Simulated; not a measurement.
Spin states of TiCl4, started from a rough parent molecule geometry. Each multiplicity (1, 3) was relaxed separately from this start (or a copy with other small noise):

```xyz
5

Ti    -0.0134    -0.0148    -0.0025
Cl     1.7110    -0.5361    -1.1602
Cl     0.5898     0.4865     1.9608
Cl    -0.9171     1.6783    -0.8716
Cl    -1.3704    -1.6139     0.0735
```

Charge 0. Energies are electronic, without zero-point terms. Runs at multiplicity 5 are not shown (unconverged, doubtful or too high), so this orders the listed states alone. The multiplicity alone is fixed; the spatial state is the one that the search reached.

**Question.** Give the order of the spin states from B3LYP (VWN5)/def2-TZVP (unrestricted).

**Answer.** Singlet < triplet. The singlet lies lowest; the triplet follows 61.4 kcal/mol above it.

```csv
state,ΔE (kcal/mol),<S²>,point group,bonding,Hessian
singlet,0.0,0.00,Td,"same bonds, tetrahedral",minimum
triplet,61.4,2.01,C2v,"same bonds, four-coordinate with largest angles of 119° and 115°, with a short Cl···Cl contact of 2.65 Å",minimum
```

- singlet: distances Ti1–Cl2 2.181 Å, Ti1–Cl3 2.181 Å, Ti1–Cl4 2.181 Å, Ti1–Cl5 2.181 Å; angles at Ti1 109, 109, 109, 109, 109, 109°.
- triplet: distances Ti1–Cl2 2.209 Å, Ti1–Cl3 2.385 Å, Ti1–Cl4 2.385 Å, Ti1–Cl5 2.209 Å; angles at Ti1 68, 115, 115, 115, 115, 119°.
